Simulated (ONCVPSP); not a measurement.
## Pseudopotential generation for americium: ONCV, PBE, scalar-relativistic.

```json
{
 "Element": "americium (Am)",
 "Generator": "ONCVPSP 4.0.1",
 "Type": "optimised norm-conserving Vanderbilt (ONCV)",
 "Functional": "PBE",
 "Relativity": "scalar-relativistic",
 "Frozen core": "[Xe] 4f14 5d10",
 "Valence charge": "17",
 "Reference configuration": "5f7 6s2 6p6 7s2",
 "Partial waves": "6s+7s: rc 2.70 bohr, ncon 4, nbas 7, qcut 4.3 1/bohr, 2 projectors; 6p: rc 2.05 bohr, ncon 4, nbas 9, qcut 6.4 1/bohr, 2 projectors, debl 0.7 Ha; d scattering state at 0.07 Ha: rc 2.55 bohr, ncon 4, nbas 7, qcut 4.2 1/bohr, 2 projectors, debl 1 Ha; 5f: rc 1.15 bohr, ncon 4, nbas 8, qcut 11.3 1/bohr, 1 projector",
 "Local potential": "polynomial inside 1.05 bohr (lpopt 2, dvloc0 3 Ha)",
 "Core correction": "polynomial model core, fcfact 0.35"
}
```

In the p channel the program set the typed energies aside and used -0.840, 0.250 Ha. In the d channel the program set the typed energies aside and used 0.050, 1.050 Ha.

All-electron outer shells of the reference configuration (PBE, scalar-relativistic, ld1.x):

```tsv
shell	level (eV)	outermost node (bohr)	outermost maximum (bohr)
6s	-50.82	0.73	1.26
6p	-22.86	0.83	1.52
7s	-3.88	1.66	3.43
5f	-2.53	0.41	0.96
```

Calculated quality:

```json
{
 "Cutoffs needed": "60 Ha and 129 Ha (the cutoffs (Ha) at which the residual kinetic energy of the hardest occupied pseudo-wave falls to 1 and 0.1 mHa per electron)",
 "Ghost test": "no bound ghost flagged; GHOST(+) flagged for s at 4.6 eV, p at 125.5 eV",
 "Configuration tests": "1 of 4 tests not solved or not reliable",
 "rms error of d²Exc/dni dnj": "5.53 mHa without and 1.82 mHa with the model core"
}
```

Generation and tests took about 8.2 s on one core of a shared server CPU.
